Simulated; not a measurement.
Relaxation of GaH2(nPr) (C₃H₉Ga) with RKS PBE0-D4/def2-SVP.

```sh
$ dft run in.yaml --threads 4 --pin off --events-out ev --progress --plain --max-ram 3916MiB
```

```yaml
crystal:
  periodic: [false, false, false]
  atoms:
    - {symbol: Ga, position_ang: [1.166440, 1.968150, 0.774430]}
    - {symbol: H, position_ang: [2.748620, 2.093430, 0.793520]}
    - {symbol: H, position_ang: [0.475690, 3.395050, 0.692280]}
    - {symbol: C, position_ang: [0.151770, 0.204140, 0.782640]}
    - {symbol: C, position_ang: [-0.169310, -0.254210, -0.651470]}
    - {symbol: C, position_ang: [-0.937890, -1.571380, -0.659930]}
    - {symbol: H, position_ang: [-0.788210, 0.301010, 1.342870]}
    - {symbol: H, position_ang: [0.743820, -0.574570, 1.283630]}
    - {symbol: H, position_ang: [0.762780, -0.374170, -1.216250]}
    - {symbol: H, position_ang: [-0.763880, 0.515910, -1.157990]}
    - {symbol: H, position_ang: [-1.881030, -1.465710, -0.127790]}
    - {symbol: H, position_ang: [-1.152010, -1.883820, -1.680120]}
    - {symbol: H, position_ang: [-0.356780, -2.353820, -0.175810]}
basis:
  gaussian: {orbitals: def2-SVP}
hamiltonian: {xc: pbe0, dispersion: d4}
scf: {lower_state_search: "off"}
output: {orbitals: {seedname: orbitals}}
relax: {f_tol: 0.02, max_steps: 100}
```

Hardware: 4 threads of Arm Neoverse V2 on a shared host. Wall time 5.5 s.

Positions (Å) and forces (eV/Å) at steps 1, 2, 3, 4 of 4:

```xyz
13
step=1 energy=-55615.5530 eV
Ga    1.166    1.968    0.774   -0.165   -0.277    0.096
H     2.749    2.093    0.794   -0.075   -0.243   -0.005
H     0.476    3.395    0.692   -0.174   -0.190   -0.010
C     0.152    0.204    0.783    0.383    0.625   -0.378
C    -0.169   -0.254   -0.651   -0.092   -0.156    0.651
C    -0.938   -1.571   -0.660    0.335    0.558   -0.188
H    -0.788    0.301    1.343   -0.088    0.132    0.135
H     0.744   -0.575    1.284    0.137   -0.012    0.109
H     0.763   -0.374   -1.216    0.168    0.009   -0.228
H    -0.764    0.516   -1.158   -0.076    0.148   -0.212
H    -1.881   -1.466   -0.128   -0.403   -0.011    0.224
H    -1.152   -1.884   -1.680   -0.142   -0.220   -0.396
H    -0.357   -2.354   -0.176    0.193   -0.362    0.200
13
step=2 energy=-55615.6162 eV
Ga    1.166    1.967    0.784   -0.057   -0.102   -0.119
H     2.753    1.958    0.796   -0.144    0.075    0.026
H     0.355    3.328    0.688    0.135   -0.089    0.036
C     0.174    0.242    0.775    0.090    0.147   -0.105
C    -0.163   -0.244   -0.645   -0.022   -0.040    0.240
C    -0.932   -1.562   -0.664    0.126    0.213    0.011
H    -0.754    0.373    1.357   -0.048   -0.042    0.010
H     0.782   -0.515    1.298   -0.017   -0.059    0.007
H     0.764   -0.365   -1.229    0.064    0.014   -0.065
H    -0.757    0.522   -1.170   -0.021    0.060   -0.061
H    -1.883   -1.463   -0.125   -0.119   -0.023    0.066
H    -1.155   -1.885   -1.689   -0.028   -0.041   -0.103
H    -0.351   -2.356   -0.177    0.041   -0.115    0.058
13
step=3 energy=-55615.6236 eV
Ga    1.162    1.958    0.769   -0.016   -0.031    0.019
H     2.741    1.976    0.797   -0.031    0.017   -0.005
H     0.376    3.326    0.689    0.028   -0.020   -0.006
C     0.174    0.240    0.777    0.031    0.052   -0.052
C    -0.162   -0.242   -0.642   -0.020   -0.038    0.093
C    -0.930   -1.559   -0.661    0.041    0.070   -0.015
H    -0.758    0.365    1.356   -0.003   -0.012    0.000
H     0.776   -0.524    1.298   -0.011   -0.009   -0.001
H     0.766   -0.360   -1.228    0.006    0.001   -0.021
H    -0.754    0.527   -1.170   -0.003    0.007   -0.020
H    -1.885   -1.465   -0.121   -0.012   -0.011    0.007
H    -1.155   -1.883   -1.690   -0.008   -0.011   -0.004
H    -0.350   -2.359   -0.175   -0.003   -0.016    0.005
13
step=4 energy=-55615.6241 eV
Ga    1.161    1.956    0.772   -0.001   -0.005   -0.004
H     2.738    1.983    0.799    0.005   -0.001    0.003
H     0.383    3.325    0.688   -0.005    0.003   -0.001
C     0.174    0.241    0.776   -0.001   -0.004   -0.013
C    -0.162   -0.242   -0.640   -0.003   -0.005    0.006
C    -0.929   -1.558   -0.661    0.009    0.016    0.004
H    -0.758    0.364    1.354    0.000   -0.002    0.003
H     0.774   -0.525    1.296   -0.002   -0.001    0.003
H     0.765   -0.360   -1.230   -0.003    0.002   -0.002
H    -0.754    0.526   -1.171    0.002   -0.001   -0.002
H    -1.885   -1.466   -0.119    0.002   -0.004   -0.001
H    -1.156   -1.883   -1.689    0.000    0.002    0.006
H    -0.351   -2.360   -0.175   -0.004    0.000   -0.002
```
